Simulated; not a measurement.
H$_{4}$O$_{4}$P, charge +1, quintet, geometry from GFN2-xTB of the parent state (a higher spin typed on purpose: for a closed-shell molecule this is an excited state); the program with HF/def2-SV(P).

Input for the program:
Input:
```yaml
crystal:
  periodic: [false, false, false]
  atoms:
    - {symbol: O, position_ang: [0.35340302, 1.40601937, -0.68702545]}
    - {symbol: P, position_ang: [-0.14892471, 0.22206164, -0.05069727]}
    - {symbol: O, position_ang: [-0.43612894, 0.14285940, 1.46560672]}
    - {symbol: O, position_ang: [-1.14891758, -0.74359101, -0.70983484]}
    - {symbol: O, position_ang: [1.29229882, -0.97642049, -0.05329354]}
    - {symbol: H, position_ang: [-0.39084752, 0.98346028, 1.92529065]}
    - {symbol: H, position_ang: [-1.32370569, -0.58065029, -1.63908503]}
    - {symbol: H, position_ang: [2.17992160, -0.58838213, -0.15370842]}
    - {symbol: H, position_ang: [1.28325968, -1.77629082, 0.50433873]}
basis:
  gaussian:
    orbitals: def2-SV_P_.json
hamiltonian:
  xc: hf
total_charge: 1
magnetization: {spin_polarized: true, initial_magnetization: 4}
```
The basis file holds def2-SV(P) in the JSON format of the Basis Set Exchange.

Q: Predict the main parts of the log of this run.

A: 
```
Functional definition: HF
790 factors; integrals over basis functions are off by at most 8.1e-4 eV
mean field evaluation 1: about -17443.8367 eV, gradient 3.3e1 eV
mean field evaluation 2: about -17443.8434 eV, gradient 3.3e1 eV
mean field evaluation 4: about -17449.8277 eV, gradient 4.8e0 eV
mean field evaluation 8: about -17450.6883 eV, gradient 3.3e0 eV
mean field evaluation 16: about -17452.2966 eV, gradient 2.7e-1 eV
mean field evaluation 32: about -17452.1665 eV, gradient 4.0e-1 eV
mean field evaluation 64: about -17452.2793 eV, gradient 6.7e-1 eV
mean field evaluation 96: about -17450.8498 eV, gradient 2.1e-1 eV
mean field evaluation 128: about -17448.0951 eV, gradient 2.0e1 eV
mean field evaluation 160: about -17450.6392 eV, gradient 1.5e0 eV
mean field evaluation 192: about -17452.3144 eV, gradient 1.7e-1 eV
mean field evaluation 224: about -17449.3477 eV, gradient 4.0e0 eV
mean field evaluation 256: about -17452.1755 eV, gradient 3.9e-1 eV
mean field evaluation 288: about -17451.6644 eV, gradient 2.0e0 eV
mean field evaluation 320: about -17452.2942 eV, gradient 1.7e-1 eV
mean field evaluation 352: about -17449.9627 eV, gradient 6.1e0 eV
mean field evaluation 384: about -17446.7509 eV, gradient 7.3e0 eV
mean field -17452.32231121 eV, -641.3610153280 hartree, gradient 1.2e-5 eV, S^2 6.018637; 9 other end points of the search recorded, 0 dependent functions left out
reference -17452.32231121 eV, -641.3610153280 hartree; 27, 23 occupied and 55, 59 virtual orbitals, 790 factors
Total energy: -17452.32231121 eV, -641.3610153280 hartree
```
